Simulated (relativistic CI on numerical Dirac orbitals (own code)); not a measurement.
Sensitivity of the levels of Og³⁹⁺ to α and to the nuclear radius

Method of calculation: Dirac-Coulomb-Breit CI, separate exchange-only KLI orbitals for each configuration, derivatives by finite differences, unscaled Slater integrals, QED left out (own radial code, finite nucleus).

Configurations in the expansion (outside the closed core [Xe] 4f14): 5d10 5f, 5d10 6s, 5d9 5f2, 5d10 6p, 5d9 6s2, 5d9 5f 6s, 5d10 6d, 5d9 6s 6p. Levels of other configurations are missing.

With x = (α/α₀)² − 1 an excitation energy changes as ω = ω₀ + qx; K = 2q/ω₀ is the relative enhancement. Terms are leading LS components, so labels can repeat. The field-shift factor is F = δν/δ⟨r²⟩ for the transition from the lowest level.

Lowest level 5d10 5f 2F°_5/2.

```
          Level  ω₀ (cm⁻¹)    q (cm⁻¹)  F (GHz/fm²)
5d10 5f 2F°_7/2     107736       90380         96.6
 5d10 6s 2S_1/2     337986  -2.676e+06        25300
5d10 6p 2P°_1/2     827021  -2.593e+06         7400
 5d9 5f2 4F_5/2    1803008       -7839          512
 5d9 5f2 4F_3/2    1805238       -2241          516
 5d9 5f2 4G_7/2    1822747       -5948          516
5d9 5f2 2K_13/2    1838247      -11060          515
 5d9 5f2 4H_9/2    1845307       -9303          517
 5d9 5f2 4G_5/2    1846748       -5702          524
5d9 5f2 4I_11/2    1856424      -10130          519
 5d9 5f2 4D_3/2    1865241       -3354          525
 5d9 5f2 4G_7/2    1869932       -7060          523
 5d9 5f2 4P_1/2    1879549       -2808          527
```

At this charge transitions that keep the count of f electrons are usually good to a few per cent. Terms inside the open d or f shell come out 10 to 20 % too wide with unscaled integrals. Levels that differ in their count of f electrons can be misplaced by several ten thousand cm⁻¹, since the correlation energy of f electrons is missing or only estimated; rates across such gaps can be off by orders of magnitude.

Question: Which transition from the lowest level has the largest |K|?

Answer: 5d10 6s 2S_1/2 at 337986 cm⁻¹, K = -15.8.
